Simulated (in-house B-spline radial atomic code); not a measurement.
# Binding energies in I6+

NIST's tabulated ground configuration is [Kr] 4d10 5s1; each binding energy is the energy of the ion with one electron taken from that subshell, relaxed, less that of the parent. All numbers are computed (Dirac-Hartree-Fock, average of configuration; Fermi nucleus of rms radius 4.75 fm) with an all-electron radial atomic-structure program (B-spline basis), not measured. Energies include first-order Breit, QED and recoil terms.

```json
{"subshell": "2p1/2", "X-ray name": "L2", "binding energy (eV)": "4941.5", "-ε (eV)": "4989.9", "relaxation (eV)": "36.4"}
{"subshell": "2p3/2", "X-ray name": "L3", "binding energy (eV)": "4646.6", "-ε (eV)": "4689.9", "relaxation (eV)": "35.0"}
{"subshell": "3p1/2", "X-ray name": "M2", "binding energy (eV)": "1021.8", "-ε (eV)": "1036.8", "relaxation (eV)": "13.1"}
{"subshell": "3p3/2", "X-ray name": "M3", "binding energy (eV)": "965.1", "-ε (eV)": "978.8", "relaxation (eV)": "12.6"}
{"subshell": "3d3/2", "X-ray name": "M4", "binding energy (eV)": "718.9", "-ε (eV)": "733.6", "relaxation (eV)": "14.2"}
{"subshell": "3d5/2", "X-ray name": "M5", "binding energy (eV)": "707.4", "-ε (eV)": "721.5", "relaxation (eV)": "14.0"}
{"subshell": "4p1/2", "X-ray name": "N2", "binding energy (eV)": "230.4", "-ε (eV)": "233.4", "relaxation (eV)": "2.7"}
{"subshell": "4p3/2", "X-ray name": "N3", "binding energy (eV)": "219.3", "-ε (eV)": "221.9", "relaxation (eV)": "2.5"}
{"subshell": "4d3/2", "X-ray name": "N4", "binding energy (eV)": "135.1", "-ε (eV)": "137.1", "relaxation (eV)": "2.0"}
{"subshell": "4d5/2", "X-ray name": "N5", "binding energy (eV)": "133.3", "-ε (eV)": "135.3", "relaxation (eV)": "2.0"}
{"subshell": "5s", "X-ray name": "O1", "binding energy (eV)": "85.9", "-ε (eV)": "86.12", "relaxation (eV)": "0.15"}
```

Relaxation = -ε minus the binding energy without Breit, QED and recoil terms.

Emission lines follow as differences of binding energies, with λ = 12398.42 eV·Å / E:

| line | holes | energy (eV) | wavelength (Å) |
| --- | --- | --- | --- |
| L3-M5 | 2p3/2 → 3d5/2 | 3939.2 | 3.1474 |
| L2-M4 | 2p1/2 → 3d3/2 | 4222.6 | 2.9362 |
| L2-N4 | 2p1/2 → 4d3/2 | 4806.4 | 2.5796 |

Q: What does it cost to remove two 4d3/2 electrons?

A: 293.13 eV, which is 23.01 eV more than the two single binding energies together.

Q: What does it cost to remove both a 3p1/2 and a 4d3/2 electron?

A: 1184.3 eV, which is 27.39 eV more than the two single binding energies together.

Q: What does it cost to remove both a 4d5/2 and a 4d3/2 electron?

A: 291.61 eV, which is 23.22 eV more than the two single binding energies together.

Cost: 29 timed runs behind this took 1 to 1.5 s of wall time each (median 1 s), on one thread (processor not recorded).
